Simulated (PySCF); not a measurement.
Unrelated species, one level of theory. Method: PySCF, TDDFT B3LYP/def2-SVPD, vertical, gas phase, core orbitals frozen in the response. Geometries: GFN2-xTB; one conformer of each isolated species. Triplets are in the Tamm–Dancoff approximation.

Question: Rank by computed lowest singlet excitation energy, lowest first.
A. `N#C[C@H]1CO[SiH2]C[SiH2]1` (C4H9NOSi2)
B. `C#CC(=O)[C@@H](C)CF` (C6H7FO)
C. `C=C/C=C\CC(F)F` (C6H8F2)
D. `NC(=O)COC(F)(F)F` (C3H4F3NO2)
E. `COc1c[pH]c(C)c1` (C6H9OP)
F. `C#C[Si@](N)(C=C)[SiH2]O` (C4H9NOSi2)
G. `FCF` (CH2F2)
H. `O=C(C1=CCCC1)F` (C6H7FO)

Answer: B (3.88 eV), E (4.46 eV), H (5.09 eV), F (5.34 eV), C (5.62 eV), D (5.86 eV), A (6.78 eV), G (9.09 eV).

```json
{"SMILES": "C#CC(=O)[C@@H](C)CF", "S1 (eV)": "3.88", "T1 (eV)": "3.35", "α (au)": "73.8", "first f ≥ 0.01 (nm)": "215", "gap (eV)": "5.53", "HOMO (eV)": "-7.85", "S1 mainly": "H→L (98%)"}
{"SMILES": "COc1c[pH]c(C)c1", "S1 (eV)": "4.46", "T1 (eV)": "3.12", "α (au)": "100.4", "first f ≥ 0.01 (nm)": "278", "gap (eV)": "5.04", "HOMO (eV)": "-5.98", "S1 mainly": "H→L (96%)"}
{"SMILES": "O=C(F)C1=CCCC1", "S1 (eV)": "5.09", "T1 (eV)": "3.48", "α (au)": "73.1", "first f ≥ 0.01 (nm)": "229", "gap (eV)": "5.62", "HOMO (eV)": "-7.68", "S1 mainly": "H-1→L (97%)"}
{"SMILES": "C#C[Si@](N)(C=C)[SiH2]O", "S1 (eV)": "5.34", "T1 (eV)": "4.41", "α (au)": "111.8", "first f ≥ 0.01 (nm)": "222", "gap (eV)": "6.28", "HOMO (eV)": "-7.20", "S1 mainly": "H→L (91%)"}
{"SMILES": "C=C/C=C\\CC(F)F", "S1 (eV)": "5.62", "T1 (eV)": "3.20", "α (au)": "81.7", "first f ≥ 0.01 (nm)": "221", "gap (eV)": "5.44", "HOMO (eV)": "-6.78", "S1 mainly": "H→L (96%)"}
{"SMILES": "NC(=O)COC(F)(F)F", "S1 (eV)": "5.86", "T1 (eV)": "5.42", "α (au)": "56.3", "first f ≥ 0.01 (nm)": "177", "gap (eV)": "7.66", "HOMO (eV)": "-7.86", "S1 mainly": "H→L (98%)"}
{"SMILES": "N#C[C@H]1CO[SiH2]C[SiH2]1", "S1 (eV)": "6.78", "T1 (eV)": "6.31", "α (au)": "101.6", "first f ≥ 0.01 (nm)": "167", "gap (eV)": "7.74", "HOMO (eV)": "-8.13", "S1 mainly": "H→L (93%)"}
{"SMILES": "FCF", "S1 (eV)": "9.09", "T1 (eV)": "8.79", "α (au)": "17.6", "first f ≥ 0.01 (nm)": "136", "gap (eV)": "10.25", "HOMO (eV)": "-9.78", "S1 mainly": "H→L (99%)"}
```

H and L stand for HOMO and LUMO.

Cost: 8 timed runs behind this (TDDFT B3LYP/def2-SVPD; inputs of 5 to 17 atoms) took 2.1 s to 2.8 min of wall time each (median 65 s), on one thread of various Arm Neoverse and Intel Xeon processors (where recorded). Some hosts were shared with other jobs, which can slow a run.
